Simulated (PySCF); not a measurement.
# C₆ coefficients of unlike pairs at PBE0

Calculated with PySCF 2.14 from the dipole response of each species, C₆(A,B) = (3/π) ∫ α_A(iu) α_B(iu) du, in atomic units, from isotropic polarisabilities. For ions this is the dispersion term alone; charge-induced terms of lower order in 1/R come first.

| species | configuration | basis | relativity | α (bohr³) | C₆ (like pair) |
| --- | --- | --- | --- | --- | --- |
| Be⁺ | [He] 2s1 (2S) | aug-cc-pVQZ (6s5p4d3f2g) | none | 22.36 | 60.59 |
| N⁺ | [He] 2s2 2p2 (3P) | aug-cc-pV5Z (7s6p5d4f3g2h) | none | 3.866 | 8.298 |
| Mg | [Ne] 3s2 (1S) | aug-cc-pCVTZ-DK with one added diffuse shell each of s, p, d, f type (9s8p6d4f) | spin-free X2C | 74.84 | 672.7 |
| At⁻ | [Rn] (1S) | aug-cc-pVQZ-PP with one added diffuse shell each of s, p, d, f, g type with ECP60MDF (8s8p6d4f3g) | core potential | 88.15 | 1374 |

Task: Estimate C₆ for At⁻ with Mg.

Result: The integral gives 930.5. The combination rule 2 C_A C_B / (C_A α_B/α_A + C_B α_A/α_B) gives 943.6 and the geometric mean 961.3.

No spin-orbit coupling is included.

The other pairs:

| pair | C₆ |
| --- | --- |
| Mg, N⁺ | 57.36 |
| N⁺, Be⁺ | 17.47 |
| Mg, Be⁺ | 201.8 |
| At⁻, N⁺ | 96.03 |
| At⁻, Be⁺ | 280.5 |
